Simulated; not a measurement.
Reactions of `[CH3][GeH2][Br]`.

Isolated molecules relaxed with PBE0-D4/def2-TZVP; ΔE leaves out vibrations. CBS: MP2 limit from def2 TZ/QZ plus the TZ coupled-cluster correction, frozen cores. This one scheme is used for every species. Functionals use def2-TZVPP. B3LYP here is the variant with VWN-RPA as its local correlation; programs differ in this. No spin–orbit coupling; open shells (•) take unrestricted orbitals. Elements past krypton have def2 core potentials. For Br, Ge, I, In, Se outer-core shells are correlated without core-valence functions, which leaves a few kJ/mol of doubt a bond. Scalar relativity is left out up to krypton. Each species was taken in one conformer, which may not be the lowest.

```csv
reaction,CCSD(T)/CBS(def2) (eV)
`[CH3][GeH2][Br]` + `[SiH3]`• → `[CH3][GeH][Br]`• + SiH₄,-0.31
`[CH3][GeH2][Br]` + `FB(F)[SeH]` → `C[Se]B(F)F` + `[GeH3][Br]`,0.44
`[CH3][GeH2][Br]` + HI → `[CH3][GeH2][I]` + HBr,-0.05
`[CH3][GeH2][Br]` + `C[NH][InH][OH]` → `C[N](C)[InH][OH]` + `[GeH3][Br]`,?
`[CH3][GeH2][Br]` + `FCCI` → `F[CH2][GeH2][Br]` + `CCI`,0.36
`[CH3][GeH2][Br]` + H–F → `[CH3][GeH2][F]` + HBr,0.30
`[CH3][GeH2][Br]` + CH₃NH₂ → `C[NH][GeH2][CH3]` + HBr,0.89
`[CH3][GeH2][Br]` + `FC(F)(F)CBr` → `[CH3][GeH2][CH2]Br` + `FC(F)(F)Br`,1.56
`[CH3][GeH2][Br]` + `F[C](F)F`• → `[CH3][GeH][Br]`• + `FC(F)F`,?
`[CH3][GeH2][Br]` + `[CH3][AlH][SiH2]F` → `[F][GeH2][Br]` + `[CH3][AlH][SiH2]C`,?
```

**Question.** Fill in the missing values. (Best estimate.)

**Answer.** Computed: `[CH3][GeH2][Br]` + `C[NH][InH][OH]` → `C[N](C)[InH][OH]` + `[GeH3][Br]`: +0.68 eV; `[CH3][GeH2][Br]` + `F[C](F)F`• → `[CH3][GeH][Br]`• + `FC(F)F`: -1.06 eV; `[CH3][GeH2][Br]` + `[CH3][AlH][SiH2]F` → `[F][GeH2][Br]` + `[CH3][AlH][SiH2]C`: +0.69 eV.

Largest T1 diagnostic: 0.016, for `C[N](C)[InH][OH]`.

Wall times of runs on species here (2 to 13 atoms): PBE0-D4/def2-TZVPP single point (27 runs), 0.15 to 7.5 s each on 2 to 4 threads, plus one NVIDIA H100 GPU for one of the runs; PBE0-D4/def2-TZVP vibrational analysis (25 runs), 1.2 s to 3.5 min each on 2 to 4 threads, plus one NVIDIA H100 GPU for one of the runs. They ran on various AMD EPYC, Arm Neoverse and Intel Xeon processors (where recorded). Some hosts and some GPUs were shared, so the times are rough. The program was a development build.
